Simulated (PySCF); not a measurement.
PySCF input (MN15/def2-TZVPD):

```python
from pyscf import gto, scf, dft

mol = gto.M(
    atom='''
    C    -0.09466681   -0.02898391   -0.78450900
    O    -0.03409954   -0.01084220    0.48128162
    H     0.84079711    0.26064102    0.85680100
    ''',
    basis='def2-tzvpd',
    charge=0,
    spin=1,
    verbose=4,
)

mf = dft.UKS(mol, xc='mn15').density_fit(auxbasis='def2-universal-jkfit')
mf.grids.level = 4
mf.conv_tol = 1e-9
mf.max_cycle = 100
mf.max_memory = 1500
mf.kernel()
if not mf.converged:
    mf = mf.newton()
    mf.kernel(mf.make_rdm1())
for _ in range(2):
    mo, _, stable, _ = mf.stability(return_status=True)
    if stable:
        break
    mf.kernel(mf.make_rdm1(mo, mf.mo_occ))
mf.analyze()
```

End of the output (the printed HOMO-LUMO gap runs from the alpha HOMO to the lowest empty beta orbital; the lowest empty orbital overall is alpha MO #9, which gives a smaller gap):

```
Extra cycle  E= -113.713141947341  delta_E= -4.12e-12  |g|= 7.02e-07  |ddm|= 4.53e-06
converged SCF energy = -113.713141947341  <S^2> = 0.7533146  2S+1 = 2.0033119
uhf_internal: lowest eigs of H = [0.06519316 0.25933438 0.27081651]
<class 'pyscf.df.df_jk.DFUKS'> wavefunction is stable in the internal stability analysis
**** SCF Summaries ****
Total Energy =                        -113.713141947340773
Nuclear Repulsion Energy =              25.979217487332818
One-electron Energy =                 -205.863681997428330
Two-electron Energy =                   66.171322562754739
Two-electron Coulomb Energy =           80.293126173913180
DFT Exchange-Correlation Energy =      -14.121803611158446
HOMO-LUMO gap [eV] =                     5.846378349324526
**** MO energy ****
                             alpha | beta                alpha | beta
MO #1   energy= -18.9251512115854  | -18.9247316701475  occ= 1 | 1
MO #2   energy= -10.1281023660099  | -10.118473201047   occ= 1 | 1
MO #3   energy= -1.18267993291576  | -1.17612272737303  occ= 1 | 1
MO #4   energy= -0.736463011274221 | -0.718533988396217 occ= 1 | 1
MO #5   energy= -0.561157747987011 | -0.538791796931676 occ= 1 | 1
MO #6   energy= -0.503315740047821 | -0.50214293311533  occ= 1 | 1
MO #7   energy= -0.407371108760305 | -0.370877336844895 occ= 1 | 1
MO #8   energy= -0.221190562767401 | -0.00634011946298694 occ= 1 | 0
MO #9   energy= -0.0243934632816227 | -0.00151409120019035 occ= 0 | 0
MO #10  energy= 0.0243359607953977 | 0.0362867505286282 occ= 0 | 0
MO #11  energy= 0.0954516283928026 | 0.101600711446673  occ= 0 | 0
MO #12  energy= 0.107372319816378  | 0.112053450540865  occ= 0 | 0
MO #13  energy= 0.110758389139416  | 0.116816286265417  occ= 0 | 0
MO #14  energy= 0.14437684408097   | 0.148495521114501  occ= 0 | 0
MO #15  energy= 0.190886520901877  | 0.200569616901223  occ= 0 | 0
MO #16  energy= 0.213424965881053  | 0.224744694062117  occ= 0 | 0
MO #17  energy= 0.234206400119227  | 0.252891383597795  occ= 0 | 0
MO #18  energy= 0.259953936470851  | 0.279466850693913  occ= 0 | 0
MO #19  energy= 0.292436997310972  | 0.297767140174764  occ= 0 | 0
MO #20  energy= 0.297438626776493  | 0.315884495753124  occ= 0 | 0
MO #21  energy= 0.31601723072893   | 0.318946100772306  occ= 0 | 0
MO #22  energy= 0.323672135417048  | 0.335364924489399  occ= 0 | 0
MO #23  energy= 0.327605983447404  | 0.336650748509994  occ= 0 | 0
MO #24  energy= 0.377235179084837  | 0.382531196876005  occ= 0 | 0
MO #25  energy= 0.389796921437914  | 0.403789229711726  occ= 0 | 0
MO #26  energy= 0.402119321591213  | 0.409027830774528  occ= 0 | 0
MO #27  energy= 0.456589142182655  | 0.463679818310025  occ= 0 | 0
MO #28  energy= 0.459541394066771  | 0.475460491066268  occ= 0 | 0
MO #29  energy= 0.489712679458972  | 0.491957554350682  occ= 0 | 0
MO #30  energy= 0.52359229880015   | 0.546858922085589  occ= 0 | 0
MO #31  energy= 0.559107954471871  | 0.561038770095608  occ= 0 | 0
MO #32  energy= 0.571491281992504  | 0.585016967506288  occ= 0 | 0
MO #33  energy= 0.708332712218198  | 0.721401637543064  occ= 0 | 0
MO #34  energy= 0.728811407301329  | 0.743376944043785  occ= 0 | 0
MO #35  energy= 0.819899273373317  | 0.823226893570074  occ= 0 | 0
MO #36  energy= 0.823072219681996  | 0.825406336101249  occ= 0 | 0
MO #37  energy= 0.894509663253739  | 0.902501259242086  occ= 0 | 0
MO #38  energy= 0.919044550880812  | 0.972662194240253  occ= 0 | 0
MO #39  energy= 0.931270728936479  | 0.977120641388364  occ= 0 | 0
MO #40  energy= 1.05598988185288   | 1.06210597365673   occ= 0 | 0
MO #41  energy= 1.06079089183544   | 1.07427532137397   occ= 0 | 0
MO #42  energy= 1.07107970566729   | 1.10979293180069   occ= 0 | 0
MO #43  energy= 1.23554767124234   | 1.25206822254945   occ= 0 | 0
MO #44  energy= 1.53091157279339   | 1.53510293970057   occ= 0 | 0
MO #45  energy= 1.54559971000629   | 1.55732859993154   occ= 0 | 0
MO #46  energy= 1.56866884745141   | 1.57631509594174   occ= 0 | 0
MO #47  energy= 1.6007269249124    | 1.65093403182108   occ= 0 | 0
MO #48  energy= 1.66893986598474   | 1.72792320490185   occ= 0 | 0
MO #49  energy= 1.76792886266889   | 1.81637189042486   occ= 0 | 0
MO #50  energy= 1.84821952386017   | 1.85254939064519   occ= 0 | 0
MO #51  energy= 1.99267534624616   | 2.02519468440596   occ= 0 | 0
MO #52  energy= 2.03817248326679   | 2.0521593841477    occ= 0 | 0
MO #53  energy= 2.12079607618109   | 2.12769503247421   occ= 0 | 0
MO #54  energy= 2.31786725214964   | 2.35033382625245   occ= 0 | 0
MO #55  energy= 2.4184674799732    | 2.43670372968098   occ= 0 | 0
MO #56  energy= 2.56152459708505   | 2.62539939307036   occ= 0 | 0
MO #57  energy= 2.59110748334489   | 2.68063200406971   occ= 0 | 0
MO #58  energy= 2.68909295845277   | 2.7079282265293    occ= 0 | 0
MO #59  energy= 2.71089182920961   | 2.76808594247699   occ= 0 | 0
MO #60  energy= 2.74461796195126   | 2.79566878654585   occ= 0 | 0
MO #61  energy= 2.79539636327934   | 2.84762122225958   occ= 0 | 0
MO #62  energy= 2.94402382144754   | 2.93585462598564   occ= 0 | 0
MO #63  energy= 2.99333702298123   | 3.08393321376687   occ= 0 | 0
MO #64  energy= 3.01886205627248   | 3.09332502016668   occ= 0 | 0
MO #65  energy= 3.06267114028506   | 3.09824651241667   occ= 0 | 0
MO #66  energy= 3.1404080373652    | 3.10535653054204   occ= 0 | 0
MO #67  energy= 3.17328393726217   | 3.21500510941808   occ= 0 | 0
MO #68  energy= 3.47355075555656   | 3.43847675827874   occ= 0 | 0
MO #69  energy= 3.5663906494501    | 3.61557233065655   occ= 0 | 0
MO #70  energy= 3.68905350780382   | 3.69182171871627   occ= 0 | 0
MO #71  energy= 3.81997862934483   | 3.82188490839079   occ= 0 | 0
MO #72  energy= 4.40784201016673   | 4.42344061058723   occ= 0 | 0
MO #73  energy= 5.08074803981868   | 5.08104442612186   occ= 0 | 0
MO #74  energy= 5.16471353722124   | 5.16680636779847   occ= 0 | 0
MO #75  energy= 5.30538926901536   | 5.30565110014812   occ= 0 | 0
MO #76  energy= 5.73706620852039   | 5.73295574638605   occ= 0 | 0
MO #77  energy= 5.76416650119816   | 5.74526856298803   occ= 0 | 0
MO #78  energy= 5.84129752632403   | 5.85159818816042   occ= 0 | 0
MO #79  energy= 6.09758401966095   | 6.09014080071465   occ= 0 | 0
MO #80  energy= 6.25051178889886   | 6.25118701740055   occ= 0 | 0
MO #81  energy= 6.40733735486799   | 6.41027498567212   occ= 0 | 0
MO #82  energy= 6.52217782733907   | 6.51384265605077   occ= 0 | 0
MO #83  energy= 6.83342553151467   | 6.82557121407434   occ= 0 | 0
MO #84  energy= 6.88274619290335   | 6.88775767685278   occ= 0 | 0
MO #85  energy= 21.2394918771319   | 21.2804072150345   occ= 0 | 0
MO #86  energy= 42.0664595739257   | 42.0681243785784   occ= 0 | 0

To work with the spin densities directly, `use mulliken_meta_spin()` only printing them here.

 ** Mulliken spin pop alpha/beta on meta-lowdin orthogonal AOs **
 ** Mulliken Spin Density (per AO)  **
spin_pop of  0 C 1s       -0.00001
spin_pop of  0 C 2s        0.01264
spin_pop of  0 C 3s       -0.00060
spin_pop of  0 C 4s       -0.00002
spin_pop of  0 C 5s       -0.00001
spin_pop of  0 C 6s       -0.00003
spin_pop of  0 C 2px       0.80360
spin_pop of  0 C 2py       0.09669
spin_pop of  0 C 2pz       0.01251
spin_pop of  0 C 3px       0.00483
spin_pop of  0 C 3py       0.00057
spin_pop of  0 C 3pz       0.00025
spin_pop of  0 C 4px       0.00071
[...]
```
